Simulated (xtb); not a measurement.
ClGa, charge -1, doublet, at a GFN2-xTB geometry (such geometries of metal compounds can be far from the true shape) (a state made from the parent by changing its charge; the spin is typed, not shown lowest). Base run: GFN1-xTB (xtb).

Here is a job for xtb.
```
$ xtb mol.xyz --gfn 1 --chrg -1 --uhf 1 --json

# file mol.xyz
2

Ga    -0.00000000    -0.00000000    -0.85496772
Cl     0.00000000     0.00000000     1.55905878
```

Each row names what was changed in the base input (with any setting that the change needs).

```json
[
 {"change": "base", "ΔE vs base (eV)": "0.00", "SCF cycles": "8", "dipole (D)": "-"},
 {"change": "charge = 0; multiplicity = 1", "ΔE vs base (eV)": "2.88", "SCF cycles": "8", "dipole (D)": "6.30"},
 {"change": "charge = 0; multiplicity = 3", "ΔE vs base (eV)": "9.67", "SCF cycles": "7", "dipole (D)": "2.39"},
 {"change": "charge = 1; multiplicity = 2", "ΔE vs base (eV)": "17.39", "SCF cycles": "8", "dipole (D)": "-"}
]
```

All states are at the same geometry, so the differences are vertical. In GFN-xTB differences between charges lack an empirical shift and aren't ionisation energies, and spin states lack spin polarisation.
